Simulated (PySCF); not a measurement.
**Fractional electron number in Rn⁺ (radon, charge +1)**

The 6p beta orbital of [Xe] 4f14 5d10 6s2 6p5 is emptied in steps (occupation f), with all orbitals relaxed, ending at [Xe] 4f14 5d10 6s2 6p4. Computed with PySCF 2.14 in aug-cc-pVTZ-PP with ECP60MDF (6s5p4d2f, 55 functions), with a scalar-relativistic core potential. The exact energy is a straight line in f; departures are measured from the line between the end points of the same method.

Question: Among UHF, LDA, PBE, PBE0, r2SCAN, LC-wPBE, BHandHLYP, wB97X, M06-2X, HSE06, which shows the largest delocalisation error (convex curve), and which is closest to linear?

Answer: Most convex: LDA (-1.099 eV at f = 0.5); closest to linear: LC-wPBE (-0.071 eV).

| f | UHF (eV) | LDA (eV) | PBE (eV) | PBE0 (eV) | r2SCAN (eV) | LC-wPBE (eV) | BHandHLYP (eV) | wB97X (eV) | M06-2X (eV) | HSE06 (eV) |
| --- | --- | --- | --- | --- | --- | --- | --- | --- | --- | --- |
| 1 | 0.000 | 0.000 | 0.000 | 0.000 | 0.000 | 0.000 | 0.000 | 0.000 | 0.000 | 0.000 |
| 0.75 | 0.132 | -0.823 | -0.794 | -0.566 | -0.725 | -0.055 | -0.362 | -0.161 | -0.263 | -0.649 |
| 0.5 | 0.172 | -1.099 | -1.059 | -0.753 | -0.952 | -0.071 | -0.486 | -0.230 | -0.340 | -0.866 |
| 0.25 | 0.126 | -0.825 | -0.795 | -0.564 | -0.703 | -0.050 | -0.369 | -0.187 | -0.289 | -0.648 |
| 0 | 0.000 | 0.000 | 0.000 | 0.000 | 0.000 | 0.000 | 0.000 | 0.000 | 0.000 | 0.000 |

```json
{"method": "UHF", "E(f=0) − E(f=1) (eV)": "18.848", "−ε at f=1 (eV)": "19.570", "−ε at f=0.5 (eV)": "18.833"}
{"method": "LDA", "E(f=0) − E(f=1) (eV)": "20.168", "−ε at f=1 (eV)": "15.795", "−ε at f=0.5 (eV)": "20.161"}
{"method": "PBE", "E(f=0) − E(f=1) (eV)": "19.829", "−ε at f=1 (eV)": "15.599", "−ε at f=0.5 (eV)": "19.828"}
{"method": "PBE0", "E(f=0) − E(f=1) (eV)": "19.869", "−ε at f=1 (eV)": "16.849", "−ε at f=0.5 (eV)": "19.874"}
{"method": "r2SCAN", "E(f=0) − E(f=1) (eV)": "19.824", "−ε at f=1 (eV)": "15.913", "−ε at f=0.5 (eV)": "19.888"}
{"method": "LC-wPBE", "E(f=0) − E(f=1) (eV)": "19.892", "−ε at f=1 (eV)": "19.592", "−ε at f=0.5 (eV)": "19.903"}
{"method": "BHandHLYP", "E(f=0) − E(f=1) (eV)": "19.851", "−ε at f=1 (eV)": "17.934", "−ε at f=0.5 (eV)": "19.834"}
{"method": "wB97X", "E(f=0) − E(f=1) (eV)": "19.942", "−ε at f=1 (eV)": "19.129", "−ε at f=0.5 (eV)": "19.874"}
{"method": "M06-2X", "E(f=0) − E(f=1) (eV)": "19.713", "−ε at f=1 (eV)": "18.192", "−ε at f=0.5 (eV)": "19.656"}
{"method": "HSE06", "E(f=0) − E(f=1) (eV)": "19.884", "−ε at f=1 (eV)": "16.427", "−ε at f=0.5 (eV)": "19.884"}
```

Reference removal energy between the ground levels: 18.99 ± 0.06 eV (theoretical estimate listed by NIST; NIST Atomic Spectra Database, ionization energies). The calculation has no spin-orbit coupling. UHF lacks correlation.

Timing: 10 timed runs behind this took 0.52 to 12 s of wall time each (median 6 s), on one thread of Arm Neoverse V1. The hosts were shared with other jobs, which can slow a run.
